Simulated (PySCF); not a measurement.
The vertical singlet excitations below were computed for one of the candidates. Computed with TDDFT wB97X-D/def2-SVPD, vertical, gas phase, core orbitals frozen in the response (PySCF). Geometries: GFN2-xTB, one conformer each.

```
state  E (eV)       f  main configurations (H = HOMO, L = LUMO)
   S1    4.45   0.074                                 H→L (93%)
   S2    5.07   0.012                  H-1→L (52%), H→L+1 (44%)
   S3    5.96  0.0004                               H-2→L (94%)
   S4    6.19   0.634                  H→L+1 (50%), H-1→L (42%)
   S5    6.26  0.0040                               H→L+2 (88%)
   S6    6.56   0.229                H-1→L+1 (73%), H→L+5 (17%)
   S7    6.68  0.0008                             H-2→L+1 (94%)
   S8    7.00   0.011                H→L+3 (60%), H-1→L+2 (25%)
```

Question: Which structure fits? All have the formula C7H6N2.
A. `CC#Cc1cccnn1`
B. `[H]/N=C/C=C=C/C=C\C#N`
C. `c12nccn2cccc1`

Answer: C. Its S1 lies at 4.45 eV; the nearest of the others has S1 at 4.77 eV. S1 is HOMO→LUMO (93%). Löwdin shares by element: HOMO carbon 45% or more, nitrogen 16% or more (atoms not listed hold the other 39%); LUMO carbon 67% or more (atoms not listed hold the other 33%). At the same level the other candidates give, for their lowest levels:
- `[H]/N=C/C=C=C/C=C\C#N`: 4.77 eV (f 0.001); 5.01 eV (f 0.000); 5.17 eV (f 1.023); 5.29 eV (f 0.005); 6.25 eV (f 0.279); T1 3.00 eV; HOMO -9.27, LUMO -0.56 eV
- `CC#Cc1cccnn1`: 3.58 eV (f 0.004); 3.81 eV (f 0.000); 5.20 eV (f 0.099); 5.31 eV (f 0.000); 5.39 eV (f 0.319); T1 2.84 eV; HOMO -8.52, LUMO 0.22 eV
Triplets come from the Tamm–Dancoff approximation.

Timing: 3 timed runs behind this (TDDFT wB97X-D/def2-SVPD; inputs of 15 atoms) needed 65 s to 2.2 min of wall time each, on one thread of Arm Neoverse V1 or Intel Xeon at 2.5 GHz (where recorded). Some hosts were shared with other jobs, which can slow a run.
